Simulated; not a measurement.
Exchange energies: the exact (Fock) value of the Kohn-Sham orbitals and density-functional approximations, in hartree. Species: K4+ [Ne] 3s2 3p3; H 1s1; Rb+ [Kr]; Mo41+ 1s1. All-electron calculation, non-relativistic Kohn-Sham, PBE, spin-polarised, spherical densities, point nucleus. Program: a radial shooting solver on a logarithmic mesh with Libxc functionals. Every spin shell is full or empty, so the densities are truly spherical. Functionals are evaluated on that one density, not self-consistently.

\begin{tabular}{lrrrr}
functional & K4+ & H & Rb+ & Mo41+ \\ \hline
exact & -31.1389 & -0.306825 & -97.7161 & -13.1187 \\
LDA & -28.735 & -0.26378 & -92.357 & -11.253 \\
RPBE & -31.130 & -0.30702 & -97.542 & -13.065 \\
PW86 & -31.270 & -0.30725 & -97.718 & -13.072 \\
WC & -30.657 & -0.29557 & -96.770 & -12.589 \\
revTPSS & -30.972 & -0.30743 & -96.911 & -13.119 \\
r2SCAN & -31.133 & -0.30751 & -97.694 & -13.119 \\
MS2 & -31.150 & -0.30776 & -97.281 & -13.119 \\
TASK & -30.213 & -0.30751 & -95.375 & -13.119 \\
\end{tabular}

Timing: 4 timed runs behind this took 0.13 to 0.38 s of wall time each, on one thread (processor not recorded).
